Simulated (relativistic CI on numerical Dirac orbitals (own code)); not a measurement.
**Energy levels of Np⁶⁸⁺**

These numbers are calculated, not measured: Dirac-Coulomb-Breit CI, KLI orbitals optimised for each configuration, model QED, unscaled Slater integrals (own radial code, finite nucleus).

Configuration list (outside the closed core [Ne]): 3s2 3p6 3d7, 3s2 3p5 3d8, 3s2 3p4 3d9, 3s 3p6 3d8, 3p6 3d9, 3s 3p5 3d9, 3s2 3p6 3d6 4s, 3s2 3p6 3d6 4p, 3s2 3p4 3d8 4s, 3s2 3p6 3d6 4d, 3s2 3p4 3d8 4p, 3s2 3p5 3d7 4s, 3s2 3p6 3d6 4f, 3s2 3p4 3d8 4d, 3s2 3p5 3d7 4p, 3s 3p5 3d8 4s, 3s2 3p6 3d5 4s2, 3s 3p5 3d8 4p, 3s2 3p5 3d7 4d, 3s2 3p6 3d5 4s 4p, 3s 3p6 3d7 4s, 3s2 3p5 3d7 4f, 3s 3p5 3d8 4d, 3s2 3p6 3d6 5s, 3s2 3p6 3d5 4s 4d, 3p6 3d8 4s, 3s2 3p5 3d6 4s2, 3s2 3p6 3d6 5p, 3s 3p6 3d7 4p, 3p6 3d8 4p, 3s2 3p6 3d6 5d, 3s2 3p6 3d6 5f, 3s 3p6 3d6 4s2, 3s2 3p5 3d7 5s. Levels of other configurations are missing.

The lowest level is 3s2 3p6 3d7 4F_9/2, with 53 % of that term; Hund's rules for 3s2 3p6 3d7 give 4F with J = 9/2, in agreement.

```csv
No.,Configuration,Term,J,E (eV),%,Next component (%),Landé g,jj configuration (%)
1,3s2 3p6 3d7,4F,9/2,0.00,53,40 2G,1.195,3d5/2^3 (100)
2,3s2 3p6 3d7,2P,3/2,18.24,49,29 2D,1.192,3d5/2^3 (100)
3,3s2 3p6 3d7,2D,5/2,29.25,53,21 4P,1.195,3d5/2^3 (99)
4,3s2 3p6 3d7,4F,7/2,200.71,81,18 2G,1.156,3d3/2^3 3d5/2^4 (100)
5,3s2 3p6 3d7,4F,9/2,208.37,40,37 2H,1.106,3d3/2^3 3d5/2^4 (100)
6,3s2 3p6 3d7,4P,3/2,214.95,38,32 2D,1.036,3d3/2^3 3d5/2^4 (100)
7,3s2 3p6 3d7,4P,5/2,218.22,54,24 2D,1.356,3d3/2^3 3d5/2^4 (99)
8,3s2 3p6 3d7,2P,1/2,219.10,52,48 4P,1.617,3d3/2^3 3d5/2^4 (100)
9,3s2 3p6 3d7,2H,11/2,219.20,100,,1.071,3d3/2^3 3d5/2^4 (100)
10,3s2 3p6 3d7,2F,7/2,230.80,62,35 2G,1.038,3d3/2^3 3d5/2^4 (100)
11,3s2 3p6 3d7,2F,5/2,235.84,57,32 2D,1.017,3d3/2^3 3d5/2^4 (99)
12,3s2 3p6 3d7,2D,3/2,262.26,89,7 2P,0.808,3d3/2^3 3d5/2^4 (99)
13,3s2 3p6 3d7,4F,5/2,410.32,69,27 2D,1.069,3d3/2^2 3d5/2^5 (100)
14,3s2 3p6 3d7,4P,3/2,416.77,37,36 4F,1.125,3d3/2^2 3d5/2^5 (100)
15,3s2 3p6 3d7,2H,9/2,421.15,55,38 2G,0.994,3d3/2^2 3d5/2^5 (100)
16,3s2 3p6 3d7,4P,1/2,424.15,52,48 2P,1.683,3d3/2^2 3d5/2^5 (100)
17,3s2 3p6 3d7,2G,7/2,424.74,48,37 2F,1.017,3d3/2^2 3d5/2^5 (99)
18,3s2 3p6 3d7,2D,5/2,460.09,64,23 2F,1.153,3d3/2^2 3d5/2^5 (99)
19,3s2 3p6 3d7,2D,3/2,628.95,49,29 4F,0.805,3d3/2 3d5/2^6 (100)
20,3s2 3p5 3d8,4G°,11/2,669.25,86,14 2H°,1.229,3p3/2^3 3d5/2^4 (99)
21,3s2 3p5 3d8,2D°,5/2,685.39,55,18 2F°,1.191,3p3/2^3 3d5/2^4 (100)
22,3s2 3p5 3d8,2F°,7/2,687.29,53,39 4D°,1.220,3p3/2^3 3d5/2^4 (100)
23,3s2 3p5 3d8,4F°,9/2,694.57,56,37 2G°,1.207,3p3/2^3 3d5/2^4 (100)
24,3s2 3p5 3d8,2P°,1/2,711.79,55,29 2S°,1.143,3p3/2^3 3d5/2^4 (99)
25,3s2 3p5 3d8,2F°,7/2,730.35,43,42 4D°,1.225,3p3/2^3 3d5/2^4 (99)
26,3s2 3p5 3d8,2P°,3/2,732.20,59,14 4D°,1.257,3p3/2^3 3d5/2^4 (99)
27,3s2 3p5 3d8,2D°,5/2,734.03,57,16 2F°,1.163,3p3/2^3 3d5/2^4 (99)
28,3s2 3p5 3d8,2P°,3/2,746.55,44,27 2D°,1.260,3p3/2^3 3d5/2^4 (98)
29,3s2 3p5 3d8,4G°,9/2,880.26,64,23 2G°,1.148,3p3/2^3 3d3/2^3 3d5/2^5 (100)
30,3s2 3p5 3d8,4F°,7/2,887.81,33,30 4D°,1.211,3p3/2^3 3d3/2^3 3d5/2^5 (100)
31,3s2 3p5 3d8,4P°,5/2,903.67,49,23 4D°,1.327,3p3/2^3 3d3/2^3 3d5/2^5 (100)
32,3s2 3p5 3d8,2D°,3/2,904.45,45,38 4D°,1.017,3p3/2^3 3d3/2^3 3d5/2^5 (99)
33,3s2 3p5 3d8,4D°,5/2,904.68,48,32 2F°,1.133,3p3/2^3 3d3/2^3 3d5/2^5 (100)
34,3s2 3p5 3d8,2S°,1/2,905.95,36,22 4P°,1.423,3p3/2^3 3d3/2^3 3d5/2^5 (100)
35,3s2 3p5 3d8,2H°,11/2,906.98,86,14 4G°,1.096,3p3/2^3 3d3/2^3 3d5/2^5 (99)
36,3s2 3p5 3d8,2G°,7/2,913.10,49,36 2F°,1.036,3p3/2^3 3d3/2^3 3d5/2^5 (100)
37,3s2 3p5 3d8,4D°,5/2,925.31,35,33 2D°,1.168,3p3/2^3 3d3/2^3 3d5/2^5 (98)
38,3s2 3p5 3d8,2G°,7/2,930.12,36,25 4F°,1.101,3p3/2^3 3d3/2^3 3d5/2^5 (98)
39,3s2 3p5 3d8,4S°,3/2,932.73,41,24 2P°,1.470,3p3/2^3 3d3/2^3 3d5/2^5 (99)
40,3s2 3p5 3d8,2G°,9/2,934.08,64,19 2H°,1.077,3p3/2^3 3d3/2^3 3d5/2^5 (100)
41,3s2 3p5 3d8,2D°,3/2,946.87,55,16 4P°,0.976,3p3/2^3 3d3/2^3 3d5/2^5 (99)
42,3s2 3p5 3d8,2F°,5/2,951.56,74,17 2D°,0.927,3p3/2^3 3d3/2^3 3d5/2^5 (100)
43,3s2 3p5 3d8,2P°,1/2,953.29,65,27 4D°,0.639,3p3/2^3 3d3/2^3 3d5/2^5 (99)
44,3s2 3p5 3d8,4D°,3/2,1109.28,29,27 4F°,0.937,3p3/2^3 3d3/2^2 3d5/2^6 (100)
45,3s2 3p5 3d8,2G°,7/2,1120.16,37,29 2F°,0.997,3p3/2^3 3d3/2^2 3d5/2^6 (99)
46,3s2 3p5 3d8,4D°,1/2,1120.66,63,34 2P°,0.267,3p3/2^3 3d3/2^2 3d5/2^6 (99)
47,3s2 3p5 3d8,2D°,5/2,1121.38,30,25 2F°,0.991,3p3/2^3 3d3/2^2 3d5/2^6 (98)
48,3s2 3p5 3d8,2P°,3/2,1155.84,48,19 4D°,1.263,3p3/2^3 3d3/2^2 3d5/2^6 (99)
49,3s2 3p4 3d9,2F,7/2,1384.89,49,40 4D,1.238,3p3/2^2 3d5/2^5 (100)
50,3s2 3p4 3d9,4F,9/2,1387.63,68,32 2G,1.243,3p3/2^2 3d5/2^5 (100)
51,3s2 3p4 3d9,2P,1/2,1400.86,71,17 2S,0.916,3p3/2^2 3d5/2^5 (99)
52,3s2 3p4 3d9,2D,5/2,1426.80,70,22 4D,1.201,3p3/2^2 3d5/2^5 (100)
53,3s2 3p4 3d9,2P,3/2,1436.46,47,32 2D,1.194,3p3/2^2 3d5/2^5 (99)
54,3s2 3p4 3d9,2D,5/2,1441.56,50,28 4P,1.239,3p3/2^2 3d5/2^5 (98)
55,3s2 3p4 3d9,4P,3/2,1609.65,29,25 2D,1.197,3p3/2^2 3d3/2^3 3d5/2^6 (100)
56,3s2 3p4 3d9,2F,7/2,1619.42,36,31 2G,1.082,3p3/2^2 3d3/2^3 3d5/2^6 (100)
57,3s2 3p4 3d9,4P,1/2,1621.59,58,18 2P,1.938,3p3/2^2 3d3/2^3 3d5/2^6 (99)
58,3s2 3p4 3d9,2F,5/2,1622.85,35,27 4D,1.086,3p3/2^2 3d3/2^3 3d5/2^6 (98)
59,3s2 3p4 3d9,2D,3/2,1650.22,71,14 4D,0.799,3p3/2^2 3d3/2^3 3d5/2^6 (99)
60,3s2 3p5 3d8,4D°,7/2,1708.42,45,25 2F°,1.251,3p1/2 3p3/2^4 3d5/2^4 (100)
61,3s2 3p5 3d8,2G°,9/2,1721.01,47,22 4G°,1.127,3p1/2 3p3/2^4 3d5/2^4 (99)
62,3s2 3p5 3d8,2P°,3/2,1724.46,31,30 2D°,1.272,3p1/2 3p3/2^4 3d5/2^4 (100)
63,3s2 3p5 3d8,2F°,5/2,1731.27,40,33 2D°,1.063,3p1/2 3p3/2^4 3d5/2^4 (100)
64,3s2 3p5 3d8,2P°,1/2,1758.69,67,23 4D°,0.637,3p1/2 3p3/2^4 3d5/2^4 (99)
65,3s2 3p5 3d8,4G°,7/2,1890.32,47,24 2G°,0.999,3p1/2 3p3/2^4 3d3/2^3 3d5/2^5 (100)
66,3s2 3p5 3d8,4F°,5/2,1891.53,26,23 2D°,1.046,3p1/2 3p3/2^4 3d3/2^3 3d5/2^5 (100)
67,3s2 3p5 3d8,4D°,3/2,1899.17,40,24 2D°,1.136,3p1/2 3p3/2^4 3d3/2^3 3d5/2^5 (100)
68,3s2 3p5 3d8,4P°,1/2,1903.33,50,28 4D°,1.768,3p1/2 3p3/2^4 3d3/2^3 3d5/2^5 (100)
69,3s2 3p5 3d8,2H°,9/2,1908.08,62,29 2G°,0.977,3p1/2 3p3/2^4 3d3/2^3 3d5/2^5 (100)
70,3s2 3p5 3d8,2D°,5/2,1939.41,31,26 4D°,1.119,3p1/2 3p3/2^4 3d3/2^3 3d5/2^5 (100)
```

Energies count from the lowest computed level; ° marks odd parity. Filled j subshells are mostly left out of the jj labels.

The mean weight of the leading LS term, summed over parents, in these 70 levels is 52 %, and that of the leading jj configuration (from the same eigenvectors) 99 %, so the LS labels are nominal.

At this charge energies of transitions that change n are usually good to better than 1 %, and those within a shell (Δn = 0) to a few per cent.

LS names give the leading component of a level, which can be under half, so a name can repeat, a term be missing and a line seem to break the LS rules.

The calculation behind this took 13 s of wall time on one thread (processor not recorded).
